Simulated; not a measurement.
Input file:

```yaml
crystal:
  periodic: [false, false, false]
  atoms:
    - { symbol: "N", position_ang: [-0.346408, -1.771386, 0.763155] }
    - { symbol: B, position_ang: [0.107071, -0.522245, 0.369745] }
    - { symbol: "N", position_ang: [1.212661, 0.354124, 0.855694] }
    - { symbol: C, position_ang: [0.815961, 1.28076, -0.178562] }
    - { symbol: C, position_ang: [-0.208866, 0.583361, -0.733319] }
    - { symbol: S, position_ang: [-1.019981, 0.817869, -2.326805] }
    - { symbol: H, position_ang: [-1.106471, -2.231484, 0.287547] }
    - { symbol: H, position_ang: [0.07871, -2.306132, 1.504366] }
    - { symbol: H, position_ang: [1.523845, 0.632698, 1.772418] }
    - { symbol: H, position_ang: [1.327901, 2.2063, -0.420409] }
    - { symbol: H, position_ang: [-2.319223, 0.899135, -1.87313] }
basis:
  gaussian: { orbitals: "6-31G" }
hamiltonian:
  xc: pbe0
md:
  timestep: 0.5
  n_steps: 199
  ensemble: nve
  temperature: 300.0
  initial_velocities: maxwell_boltzmann
  seed: 672491
scf:
  lower_state_search: "off"
```

Command:

```bash
$ dft run input.yaml --threads 1 --pin off --max-ram 2048MiB --backend cpu --events-out ev --progress --plain --runs-dir out
```

Hardware: 1 thread of Arm Neoverse V2, with other jobs on the host.

**Question.** Roughly how long does this run take, and how much memory?

**Answer.** 8.9 min, with a peak of 0.13 GiB, for 200 ionic steps.
